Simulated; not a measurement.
# Reading a saddle point

A first-order saddle point of CH$_{2}$ClFI (charge -1), singlet, PBE0-D4/def2-TZVPD, with one imaginary mode of 330i cm⁻¹:

I1  (-0.615, -2.466, 0.581)
C2  (-0.022, -0.016, -0.078)
F3  (-0.299, -0.028, -1.358)
Cl4  (0.715, 2.335, 0.071)
H5  (1.001, -0.179, 0.202)
H6  (-0.781, 0.355, 0.583)
(Å)

Computed with an electronic-structure code (basis: def2-TZVPPD and def2-QZVPPD); correlated methods freeze the cores. Filled d shells of the heavier atoms are correlated. Core potentials replace the inner electrons of the atoms past krypton. The def2 sets are not built for correlating such inner shells, so the correlated values are less sure here. Extrapolation: Hartree–Fock as exp(−7.88 √X), correlation as X^−2.97.

**Question.** Which contacts change along the imaginary mode, and what lies on either side? (A judgement: the text doesn't fix the answer.)

**Answer.** Computed: The step is [CH₂FI ([F][CH2][I]) + Cl]⁻ → [CH₂ClF ([F][CH2][Cl]) + I]⁻, with the molecules in contact on both sides. Shortening one way: C2–Cl4; lengthening the same way: I1–C2.
```csv
pair,one side (Å),saddle (Å),other side (Å)
C2–Cl4,3.13,2.47,1.79
I1–C2,2.19,2.61,3.66
```

**Question.** Which side is lower, and how far does the saddle lie above each? (An estimate is asked for; the value comes from the calculation.)

**Answer.** Computed: The side with C2–Cl4 short is lower by 13.53 kcal/mol; the saddle lies 22.03 kcal/mol above it and 8.50 kcal/mol above the other (CCSD(T) at an estimated basis limit (MP2 extrapolated from triple and quadruple zeta, plus CCSD(T) − MP2 in triple zeta); electronic energies).

The T1 diagnostic stays at or below 0.015. The start structure is not quite a true minimum (one mode of 58i cm⁻¹).

Labels in which every atom is bracketed show which atoms are joined, not bond orders.

For scale, one of the runs: CCSD(T)/def2-TZVPPD, 221 basis functions (an equivalent command: `dft run in.yaml --threads 4`). Hardware: 4 CPU threads, shared host. Wall time 62 s; peak host memory 2.6 GiB.
